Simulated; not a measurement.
Results of a calculation; reference values are marked as such.
All-electron atom: Tl4+ in [Xe] 4f14 5d9. Code: a radial shooting solver on a logarithmic mesh with Libxc functionals. Model: scalar-relativistic Kohn-Sham, XLYP, spin-polarised, spherical densities, point nucleus; open shells are filled with parallel spins first (spin-orbit coupling, left out, can overturn this in heavy ions).

Normalised radial functions P(r) = r R(r), r in bohr:

r           4f up
0.0008225  0.0000
0.001257   0.0000
0.001905   0.0000
0.002911   0.0000
0.004449   0.0000
0.006744   0.0000
0.01031    0.0002
0.01575    0.0008
0.02387    0.0036
0.03648    0.0153
0.05574    0.0578
0.08449    0.1846
0.1291     0.4935
0.1973     1.0067
0.2991     1.4507
0.457      1.4002
0.6983     0.8506
1.059      0.3078
1.617      0.0548
2.472      0.0037
3.747      0.0001

4f up: eigenvalue -160.39 eV, 0 radial nodes, <r> = 0.467 bohr, 90 % of the charge inside 0.745 bohr.

Run time: the calculation behind this took 0.3 s on one thread of Arm Neoverse V2. The host was shared, so the time is rough.
